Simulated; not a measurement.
Spin states of [MoF5]+ ([F][Mo+]([F])([F])([F])[F]). Each multiplicity (1, 3) was relaxed separately from this start (or a copy with other small noise):

```xyz
6

Mo     0.0114    -0.0073    -0.0147
F      1.1032    -0.6956     1.0619
F     -1.1358     0.6711    -1.0323
F      0.1993     1.5550     0.7928
F      1.0201    -0.4188    -1.3736
F     -1.1982    -1.1045     0.5660
```

Charge 1. Energies are electronic, without zero-point terms. Only these multiplicities were tried. The multiplicity alone is fixed; the spatial state is the one that the search reached.

Problem. Which multiplicity is lowest with PBE/def2-TZVP with def2 ECPs (unrestricted), and by how much?

Solution. Singlet < triplet. The singlet lies lowest; the triplet follows 82.2 kcal/mol above it.

| state | ΔE (kcal/mol) | <S²> | point group | bonding | Hessian |
|---|---|---|---|---|---|
| singlet | 0.0 | 0.00 | D3h | same bonds, trigonal bipyramidal | minimum |
| triplet | 82.2 | 2.00 | C4v | same bonds, five-coordinate with largest angles of 133° and 133° | minimum |

- singlet: distances Mo1–F2 1.814 Å, Mo1–F3 1.814 Å, Mo1–F4 1.782 Å, Mo1–F5 1.782 Å, Mo1–F6 1.782 Å; angles at Mo1 90, 90, 90, 90, 90, 90, 120, 120, 120, 180°.
- triplet: distances Mo1–F2 1.871 Å, Mo1–F3 1.870 Å, Mo1–F4 1.763 Å, Mo1–F5 1.871 Å, Mo1–F6 1.870 Å; angles at Mo1 81, 81, 81, 81, 113, 113, 113, 113, 133, 133°.

Spin–orbit coupling is left out, which matters for heavy atoms.
